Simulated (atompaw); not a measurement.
## Pseudopotential generation for Pa (Z = 91): PAW (atompaw), PBEsol, scalar-relativistic.

protactinium (Pa), PAW, made with atompaw 4.2.0.5 (PBEsol, scalar-relativistic). Core [Xe] 4f14 5d10, reference 5f2 6s2 6p6 6d1 7s2 7p0. Waves: 6s (bound): rc 2.65 bohr; 7s (bound): rc 2.05 bohr; 6p (bound): rc 2.75 bohr; 7p (bound, empty): rc 3.00 bohr; 6d (bound): rc 2.85 bohr; 6d channel at 0.3 Ry: rc 3.00 bohr; 5f (bound): rc 1.20 bohr; 5f channel at 0.7 Ry: rc 3.00 bohr. Local part: bessel scheme, radius 2.60 bohr. Core correction: smooth core density matched at 2.60 bohr. Augmentation charge: sinc compensation charge, radius 2.75 bohr; PAW radius 3.00 bohr; waves and projectors: custom polynom2 7 10 vanderbiltortho.

All-electron outer shells of the reference configuration (PBEsol, scalar-relativistic, ld1.x):

```
shell  level (eV)  outermost node (bohr)  outermost maximum (bohr)
   5p     -196.84                   0.41                      0.71
   5d      -93.07                   0.43                      0.82
   6s      -45.73                   0.80                      1.39
   6p      -22.42                   0.91                      1.65
   7s       -4.19                   1.79                      3.54
   6d       -2.39                   1.10                      2.46
   5f       -2.37                   0.45                      1.11
   7p       -1.14                   2.27                      4.96
```

(1) Is the overlap operator S = 1 + Σ q|β⟩⟨β| positive definite (Bessel basis up to 400 Ry)?

A Bessel basis up to 400 Ry misses an occupied level by 0.04 Ry, so cutoffs and ghosts were not judged.

## Answers

(1) Yes: its lowest eigenvalue is 0.33 (d channel).

The atompaw run behind this took 8.9 s of wall time on one thread (processor not recorded).
